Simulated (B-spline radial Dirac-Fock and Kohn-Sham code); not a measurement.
Compton profile of At¹⁴⁺

System: astatine as At¹⁴⁺, [Xe] 4f14 5d3.

Method: the impulse approximation on configuration-average Dirac-Fock orbitals. Computed with an atomic code on a B-spline grid. pz is in atomic units of momentum; subshell profiles are per electron, for a selection of subshells; open shells are spread over both j values by their weights.

| pz | J total | J 1s1/2 | J 3d3/2 | J 4f7/2 | J 5d5/2 |
| --- | --- | --- | --- | --- | --- |
| 0 | 5.197 | 0.00838 | 0.0270 | 0.0556 | 0.158 |
| 0.3 | 5.175 | 0.00838 | 0.0270 | 0.0556 | 0.158 |
| 0.4 | 5.158 | 0.00838 | 0.0270 | 0.0556 | 0.158 |
| 0.5 | 5.135 | 0.00838 | 0.0270 | 0.0556 | 0.158 |
| 0.6 | 5.108 | 0.00838 | 0.0270 | 0.0556 | 0.158 |
| 0.8 | 5.035 | 0.00838 | 0.0270 | 0.0556 | 0.158 |
| 1 | 4.939 | 0.00837 | 0.0270 | 0.0556 | 0.157 |
| 1.2 | 4.820 | 0.00837 | 0.0270 | 0.0556 | 0.156 |
| 1.4 | 4.678 | 0.00837 | 0.0270 | 0.0556 | 0.153 |
| 1.6 | 4.518 | 0.00837 | 0.0270 | 0.0556 | 0.148 |
| 1.8 | 4.343 | 0.00837 | 0.0270 | 0.0556 | 0.140 |
| 2 | 4.159 | 0.00837 | 0.0270 | 0.0556 | 0.131 |
| 2.5 | 3.701 | 0.00836 | 0.0270 | 0.0555 | 0.101 |
| 3 | 3.305 | 0.00835 | 0.0270 | 0.0551 | 0.0671 |
| 4 | 2.761 | 0.00833 | 0.0269 | 0.0533 | 0.0218 |
| 5 | 2.379 | 0.00831 | 0.0269 | 0.0493 | 0.00838 |
| 7 | 1.669 | 0.00824 | 0.0264 | 0.0363 | 0.00675 |
| 10 | 0.9590 | 0.00810 | 0.0241 | 0.0178 | 0.00241 |
| 15 | 0.4751 | 0.00778 | 0.0169 | 0.00418 | 0.000459 |
| 20 | 0.2677 | 0.00735 | 0.00948 | 0.000947 | 0.000412 |
| 30 | 0.1054 | 0.00631 | 0.00226 | 6.14e-05 | 0.000129 |
| 40 | 0.04993 | 0.00518 | 0.000519 | 5.89e-06 | 2.88e-05 |
| 60 | 0.01618 | 0.00320 | 3.90e-05 | < 1e-6 | 1.86e-06 |
| 100 | 0.003603 | 0.00111 | < 1e-6 | < 1e-6 | < 1e-6 |

J(0) = 5.197. The 5p3/2 subshell gives the largest part, 15 %.

Mean momentum ⟨p⟩ by subshell (a.u.): 1s1/2 96.3, 2s1/2 34.3, 2p1/2 44.8, 2p3/2 37.7, 3s1/2 17.2, 3p1/2 20.5, 3p3/2 18.3, 3d3/2 22.1, 3d5/2 21.4, 4s1/2 9.07, 4p1/2 10.2, 4p3/2 9.31, 4d3/2 10.4, 4d5/2 10.1, 4f5/2 10.8, 4f7/2 10.7, 5s1/2 4.46, 5p1/2 4.82, 5p3/2 4.47, 5d3/2 4.64, 5d5/2 4.54.
